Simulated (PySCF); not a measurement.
C3F3, charge +1, singlet, at a GFN2-xTB geometry (a state made from the parent by changing its charge); DF-WB97X-V/6-31G* (PySCF).

PySCF was given this input:
```python
from pyscf import gto, scf, dft

mol = gto.M(
    atom='''
C     2.40004799    0.01917905    0.08427678
C     1.22799826    0.00981307    0.04312069
C    -0.37850545   -0.00302468   -0.01329108
F    -0.68706059   -0.97816105   -0.80250066
F    -0.76382662   -0.19323094    1.20502668
F    -0.71547332    1.15408036   -0.47859695
''',
    basis='6-31g*',
    charge=1,
    verbose=4,
)

mf = dft.RKS(mol)
mf.xc = 'wb97x_v'
mf = mf.density_fit(auxbasis='def2-universal-jkfit')
mf.kernel()
```

What the program printed (banner, timings and long lists left out):

```
PySCF version 2.14.0

[INPUT] verbose = 4
[INPUT] num. atoms = 6
[INPUT] num. electrons = 44
[INPUT] charge = 1
[INPUT] spin (= nelec alpha-beta = 2S) = 0
[INPUT] symmetry False subgroup None
[INPUT] Mole.unit = angstrom
[INPUT] Symbol           X                Y                Z      unit          X                Y                Z       unit  Magmom
[INPUT]  1 C      2.400047990000   0.019179050000   0.084276780000 AA    4.535433386913   0.036243151829   0.159260032860 Bohr   0.0
[INPUT]  2 C      1.227998260000   0.009813070000   0.043120690000 AA    2.320580392842   0.018544014741   0.081486294402 Bohr   0.0
[INPUT]  3 C     -0.378505450000  -0.003024680000  -0.013291080000 AA   -0.715271637155  -0.005715816814  -0.025116501100 Bohr   0.0
[INPUT]  4 F     -0.687060590000  -0.978161050000  -0.802500660000 AA   -1.298356346082  -1.848456490217  -1.516506462183 Bohr   0.0
[INPUT]  5 F     -0.763826620000  -0.193230940000   1.205026680000 AA   -1.443423118452  -0.365153555392   2.277170397994 Bohr   0.0
[INPUT]  6 F     -0.715473320000   1.154080360000  -0.478596950000 AA   -1.352048624233   2.180895806139  -0.904417159552 Bohr   0.0

nuclear repulsion = 223.444719806952
number of shells = 36
number of NR pGTOs = 162
number of NR cGTOs = 84
basis = 6-31g*
ecp = {}

******** <class 'pyscf.df.df_jk.DFRKS'> ********
method = DFRKS
initial guess = minao
damping factor = 0
level_shift factor = 0
DIIS = <class 'pyscf.scf.diis.CDIIS'>
diis_start_cycle = 1
diis_space = 8
diis_damp = 0
SCF conv_tol = 1e-09
SCF conv_tol_grad = None
SCF max_cycles = 50
direct_scf = False
XC library pyscf.dft.libxc version 7.1.2
    S. Lehtola, C. Steigemann, M. J. T. Oliveira, and M. A. L. Marques,  SoftwareX 7, 1–5 (2018)
XC functionals = wb97x_v
    N. Mardirossian and M. Head-Gordon,  Phys. Chem. Chem. Phys. 16, 9904–9924 (2014)
radial grids:
    Treutler-Ahlrichs [JCP 102, 346 (1995); DOI:10.1063/1.469408] (M4) radial grids

becke partition: Becke, JCP 88, 2547 (1988); DOI:10.1063/1.454033
pruning grids: <function nwchem_prune>
grids dens level: 3
symmetrized grids: False
atomic radii adjust function: <function treutler_atomic_radii_adjust>
** Following is NLC and NLC Grids **
NLC functional = wb97x_v
radial grids:
    Treutler-Ahlrichs [JCP 102, 346 (1995); DOI:10.1063/1.469408] (M4) radial grids

becke partition: Becke, JCP 88, 2547 (1988); DOI:10.1063/1.454033
pruning grids: <function nwchem_prune>
grids dens level: 3
symmetrized grids: False
atomic radii adjust function: <function treutler_atomic_radii_adjust>
small_rho_cutoff = 0
Set gradient conv threshold to 3.16228e-05
Initial guess from minao.
tot grids = 85144
tot grids = 85144
******** <class 'pyscf.df.df.DF'> ********
auxbasis = def2-universal-jkfit
Create RSH-DF object <pyscf.df.df.DF object> for omega=0.3
******** <class 'pyscf.df.df.DF'> ********
auxbasis = auxmol.basis = def2-universal-jkfit
init E= -414.612889457052
  HOMO = -0.332235286944694  LUMO = -0.307659958525756  gap/eV = 0.66873
cycle= 1 E= -412.734110089257  delta_E= 1.88  |g|= 1.05  |ddm|= 2.79
  HOMO = -0.723741593881972  LUMO = -0.597155389161315  gap/eV = 3.44459
cycle= 2 E= -412.756556559228  delta_E= -0.0224  |g|= 1.15  |ddm|= 1.33
  HOMO = -0.738398368301804  LUMO = -0.516587220975543  gap/eV = 6.03579
cycle= 3 E= -412.969584992434  delta_E= -0.213  |g|= 0.136  |ddm|= 0.66
  HOMO = -0.73339793863358  LUMO = -0.511678604921623  gap/eV = 6.03329
cycle= 4 E= -412.972018525782  delta_E= -0.00243  |g|= 0.0724  |ddm|= 0.118
  HOMO = -0.728978257367747  LUMO = -0.499224029199659  gap/eV = 6.25193
cycle= 5 E= -412.973354278869  delta_E= -0.00134  |g|= 0.0382  |ddm|= 0.0832
  HOMO = -0.729672492333451  LUMO = -0.50065922541479  gap/eV = 6.23177
cycle= 6 E= -412.973889619717  delta_E= -0.000535  |g|= 0.0109  |ddm|= 0.0329
  HOMO = -0.732497614181887  LUMO = -0.50246932110196  gap/eV = 6.25939
cycle= 7 E= -412.974018056856  delta_E= -0.000128  |g|= 0.00498  |ddm|= 0.0253
  HOMO = -0.732722976010506  LUMO = -0.50237529945843  gap/eV = 6.26808
cycle= 8 E= -412.974062975825  delta_E= -4.49e-05  |g|= 0.00141  |ddm|= 0.0227
  HOMO = -0.733130407128588  LUMO = -0.502638959342517  gap/eV = 6.27199
cycle= 9 E= -412.974065290275  delta_E= -2.31e-06  |g|= 0.000237  |ddm|= 0.00596
  HOMO = -0.733165673413533  LUMO = -0.502657479220352  gap/eV = 6.27245
cycle= 10 E= -412.974065327993  delta_E= -3.77e-08  |g|= 3.44e-05  |ddm|= 0.000676
  HOMO = -0.733167962760435  LUMO = -0.502653911600297  gap/eV = 6.27261
cycle= 11 E= -412.974065329019  delta_E= -1.03e-09  |g|= 6.47e-06  |ddm|= 7.79e-05
  HOMO = -0.733169822551758  LUMO = -0.502654665674004  gap/eV = 6.27264
cycle= 12 E= -412.974065329063  delta_E= -4.37e-11  |g|= 1.47e-06  |ddm|= 2.24e-05
  HOMO = -0.733169853734846  LUMO = -0.502654637331104  gap/eV = 6.27264
Extra cycle  E= -412.974065329062  delta_E= 9.09e-13  |g|= 1.31e-06  |ddm|= 2.48e-06
converged SCF energy = -412.974065329062
```
